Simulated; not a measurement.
C₆H₄CuF₃O₃⁺, that is Cu(tfac)(CO) with one electron fewer, relaxed as a doublet with UKS PBE-D4/def2-SVP, starting from the PBE-D4/def2-SVP geometry of the neutral singlet. Force threshold 0.03 eV/Å.

Start:

```csv
atom,x (Å),y (Å),z (Å)
Cu1,0.0926,-0.7167,2.2101
O2,1.4385,-0.6287,0.8006
C3,1.2189,-0.2008,-0.3842
C4,2.4062,-0.2225,-1.3196
C5,-0.0312,0.2776,-0.8601
C6,-1.2010,0.3454,-0.0847
C7,-2.4597,0.9035,-0.7944
F8,-2.7628,0.1573,-1.8846
F9,-2.2420,2.1713,-1.2216
F10,-3.5237,0.9114,0.0179
O11,-1.3703,0.0106,1.1313
H12,2.7820,-1.2625,-1.4074
H13,3.2307,0.3728,-0.8765
H14,2.1717,0.1678,-2.3265
H15,-0.0915,0.6181,-1.9023
C16,0.1537,-1.2712,3.9044
O17,0.1880,-1.6334,4.9978
```

```json
{"step": "1", "energy (eV)": "-65163.6697", "largest force component (eV/Å)": "2.979", "SCF passes": "134"}
{"step": "2", "energy (eV)": "-65163.8280", "largest force component (eV/Å)": "1.049", "SCF passes": "36"}
{"step": "3", "energy (eV)": "-65163.9045", "largest force component (eV/Å)": "0.292", "SCF passes": "39"}
{"step": "4", "energy (eV)": "-65163.9120", "largest force component (eV/Å)": "0.253", "SCF passes": "34"}
{"step": "5", "energy (eV)": "-65163.9164", "largest force component (eV/Å)": "0.121", "SCF passes": "35"}
{"step": "6", "energy (eV)": "-65163.9271", "largest force component (eV/Å)": "0.207", "SCF passes": "34"}
{"step": "7", "energy (eV)": "-65163.9377", "largest force component (eV/Å)": "0.533", "SCF passes": "35"}
{"step": "8", "energy (eV)": "-65163.9500", "largest force component (eV/Å)": "0.326", "SCF passes": "34"}
{"step": "9", "energy (eV)": "-65163.9567", "largest force component (eV/Å)": "0.190", "SCF passes": "29"}
{"step": "10", "energy (eV)": "-65163.9577", "largest force component (eV/Å)": "0.069", "SCF passes": "32"}
{"step": "11", "energy (eV)": "-65163.9582", "largest force component (eV/Å)": "0.039", "SCF passes": "32"}
{"step": "12", "energy (eV)": "-65163.9583", "largest force component (eV/Å)": "0.027", "SCF passes": "28"}
```

Force components are those of the run's own axes.

End:

| atom | x (Å) | y (Å) | z (Å) |
| --- | --- | --- | --- |
| Cu1 | 0.3842 | -0.7760 | 2.1489 |
| O2 | 1.5157 | -0.6139 | 0.6847 |
| C3 | 1.2813 | -0.1794 | -0.5018 |
| C4 | 2.4520 | -0.1943 | -1.4466 |
| C5 | 0.0118 | 0.2859 | -0.9220 |
| C6 | -1.0836 | 0.3003 | -0.0506 |
| C7 | -2.4477 | 0.8457 | -0.6274 |
| F8 | -2.7817 | 0.1066 | -1.6932 |
| F9 | -2.2648 | 2.1168 | -1.0081 |
| F10 | -3.4064 | 0.7803 | 0.2874 |
| O11 | -1.1391 | -0.0662 | 1.1648 |
| H12 | 2.8200 | -1.2361 | -1.5508 |
| H13 | 3.2810 | 0.3982 | -1.0077 |
| H14 | 2.1810 | 0.2096 | -2.4369 |
| H15 | -0.1157 | 0.6416 | -1.9520 |
| C16 | -0.1590 | -1.1936 | 3.9319 |
| O17 | -0.5290 | -1.4255 | 4.9792 |

By distances, no bond broke or formed. The bond that changes most is Cu1–C16, from 1.78 to 1.91 Å (atoms count from 1).

No frequencies were taken in this run, so the end may be a saddle point.

It took 28 s on 2 threads of AMD EPYC 7R13 on a shared host and a share (18 GiB) of an NVIDIA H100 80GB HBM3, peak host memory 0.97 GiB.
